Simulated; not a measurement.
A set of 12 reactions (isomerisation), with CCSD(T)/CBS values in kJ/mol:

```
                                   reaction      ΔE
                       `OC1CC1` → `CC(C)=O`  -110.5
             `F/C=N/[SiH3]` → `FC1N[SiH2]1`   101.5
      `B[SiH2][SiH2]CF` → `F[SiH2]BC[SiH3]`  -248.7
      `OC(O)(O)[SiH2]F` → `OC(O)(F)O[SiH3]`    39.2
  `C[O][AlH][S][SiH3]` → `C[O][AlH][SiH2]S`   116.5
 `[NH2][AlH][CH2][SiH3]` → `CN[SiH2][AlH2]`   165.8
      `CB1C=C(F)[SiH2]1` → `C=C1[SiH2]CB1F`  -194.3
       `C=C1O[Si]1(C)N` → `N=CC(O)=C[SiH3]`   179.7
      `C[Si]1(Cl)CC1=N` → `C[Si](C)(Cl)C#N`  -238.1
                `CC[SiH2]SC` → `CC[SiH2]CS`    63.4
                    `CNC(C)=N` → `C=C(N)CN`    34.3
`CN([SiH2]O)[SiH2]Cl` → `CO[SiH2]N[SiH2]Cl`     7.9
```

Program: an electronic-structure code. Geometries: PBE0-D4/def2-TZVP. ΔE: electronic, gas phase. CBS: MP2 limit from def2 TZ/QZ plus the TZ coupled-cluster correction, frozen cores. Functionals use def2-TZVPP. B3LYP here is the variant with VWN-RPA as its local correlation; programs differ in this. One conformer a species, not always the lowest. Close contacts that the SMILES don't draw, and that count in the energies: F···B 1.84 Å in `B[SiH2][SiH2]CF`.

Task: Give the mean, mean absolute and largest difference (level minus CCSD(T)/CBS, kJ/mol) for: PBE-D4, r2SCAN-D4, ωB97X-V, ωB97M-V, B2PLYP, PBE, r2SCAN, PBE0, B3LYP, HF/def2-TZVPP, SCS-MP2/def2-TZVPP, MP2/def2-QZVPP, SCS-MP2/def2-QZVPP, HF/CBS(def2). (Estimate.)

Result: Computed: 
```
             level  mean  mean absolute  largest
            PBE-D4   4.5           13.7     44.9
         r2SCAN-D4   3.6            6.9     25.5
           ωB97X-V   1.4            6.7    -13.0
           ωB97M-V   1.8            4.3     -9.6
            B2PLYP  -0.8            3.9      9.6
               PBE   4.0           14.2     45.2
            r2SCAN   3.6            7.0     25.7
              PBE0   2.8           11.3     35.1
             B3LYP  -0.9            7.7     12.1
     HF/def2-TZVPP  -9.4           19.8     38.0
SCS-MP2/def2-TZVPP  -2.0            6.2    -20.4
    MP2/def2-QZVPP   1.5            7.2    -15.2
SCS-MP2/def2-QZVPP  -1.1            5.6    -17.8
      HF/CBS(def2)  -9.3           19.8     37.2
```

The largest T1 diagnostic in the set is 0.014, for `B[SiH2][SiH2]CF` (customary mark 0.02).

CCSD(T)/CBS is a level of theory with its own doubt, and the functionals carry their triple-zeta basis error, so these figures describe this set and don't rank the functionals.

Wall-clock times of runs on species here (8 to 15 atoms): PBE-D4/def2-TZVPP single point (24 runs), 1.2 to 4.5 s each on 2 to 4 threads, plus one NVIDIA H100 GPU for 4 of the runs; B97M-V/def2-TZVPP single point (9 runs), 3.4 to 11 s each on 2 to 4 threads; MP2/def2-QZVPP single point (24 runs), 4.2 to 46 s each on 2 to 4 threads, plus one NVIDIA H100 GPU for 4 of the runs; CCSD(T)/def2-TZVPP single point (24 runs), 4.9 s to 20 min each on 2 to 4 threads, plus one NVIDIA H100 GPU for 4 of the runs. They ran on various AMD EPYC, Arm Neoverse and Intel Xeon processors (where recorded). Some hosts and some GPUs were shared with other jobs. The program was a development build.
